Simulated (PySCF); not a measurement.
`N#C[C@H]1C=CC(CF)=C1`, C$_{7}$H$_{6}$FN

Molfile (atoms numbered from 1):
```
C7H6FN
     RDKit          3D

 15 15  0  0  0  0  0  0  0  0999 V2000
    3.0833   -1.3874   -1.1895 N   0  0  0  0  0  0  0  0  0  0  0  0
    2.3631   -0.9064   -0.4450 C   0  0  0  0  0  0  0  0  0  0  0  0
    1.4419   -0.2896    0.4796 C   0  0  1  0  0  0  0  0  0  0  0  0
    1.1897    1.1482    0.1152 C   0  0  0  0  0  0  0  0  0  0  0  0
   -0.1097    1.3118   -0.1531 C   0  0  0  0  0  0  0  0  0  0  0  0
   -0.8054    0.0441    0.0112 C   0  0  0  0  0  0  0  0  0  0  0  0
   -2.2744   -0.0992   -0.1996 C   0  0  0  0  0  0  0  0  0  0  0  0
   -2.6972   -1.3767    0.0616 F   0  0  0  0  0  0  0  0  0  0  0  0
    0.0722   -0.9011    0.3782 C   0  0  0  0  0  0  0  0  0  0  0  0
    1.8587   -0.3894    1.4885 H   0  0  0  0  0  0  0  0  0  0  0  0
    1.9740    1.8802    0.0756 H   0  0  0  0  0  0  0  0  0  0  0  0
   -0.5982    2.2242   -0.4426 H   0  0  0  0  0  0  0  0  0  0  0  0
   -2.5460    0.1222   -1.2397 H   0  0  0  0  0  0  0  0  0  0  0  0
   -2.8334    0.5662    0.4712 H   0  0  0  0  0  0  0  0  0  0  0  0
   -0.1229   -1.9392    0.5666 H   0  0  0  0  0  0  0  0  0  0  0  0
  1  2  3  0
  2  3  1  0
  3  4  1  0
  4  5  2  0
  5  6  1  0
  6  7  1  0
  7  8  1  0
  6  9  2  0
  9  3  1  0
  3 10  1  1
  4 11  1  0
  5 12  1  0
  7 13  1  0
  7 14  1  0
  9 15  1  0
M  END
```

Method used: GIAO HF/pcSseg-1 magnetisability, rotational g tensor and spin-rotation constants, non-relativistic, gas phase (PySCF 2.14.0). Geometry: GFN2-xTB.

(1) What are the magnetisability and the molar susceptibility?

(2) Split it along the inertial axes a, b, c into diamagnetic and paramagnetic parts about the centre of mass, with the quadrupole moment.

(3) And the rotational g tensor?

Results:

(1) Isotropic -1202 × 10⁻³⁰ J/T², or -72.4 × 10⁻⁶ cm³/mol; principal values -1553, -1040, -1014 × 10⁻³⁰ J/T², anisotropy 526 × 10⁻³⁰ J/T² (root of half the summed squared differences of the principal values). The susceptibility is in cgs units.

(2) 
| axis | χ (10⁻⁶ cm³/mol) | diamagnetic (10⁻⁶ cm³/mol) | paramagnetic (10⁻⁶ cm³/mol) | summed x² of all electrons (Å²) | quadrupole Θ (D Å) |
| --- | --- | --- | --- | --- | --- |
| a | -65.8 | -444.9 | 379.1 | 258.3 | -12.07 |
| b | -67.1 | -1207.3 | 1140.2 | 78.6 | +5.56 |
| c | -84.4 | -1429.2 | 1344.8 | 26.3 | +6.51 |

Anisotropies 2χaa − χbb − χcc = +20.0 and 2χbb − χaa − χcc = +16.0 × 10⁻⁶ cm³/mol. Θ is traceless in Buckingham's convention.

(3) 
```csv
axis,rotational constant (GHz),g,nuclear part,electronic part
a,3.4435,-0.0430,0.5703,-0.6133
b,1.0095,-0.0169,0.5239,-0.5408
c,0.8445,-0.0075,0.5261,-0.5335
```
Asymmetric top; isotopes 12C, 19F, 1H, 14N; no vibrational averaging.

Time and hardware: the PySCF run behind this (15 atoms in its input) needed 12 s on one thread of Intel Xeon 6975P-C, with a peak memory of 0.83 GiB. The host was shared with other jobs.
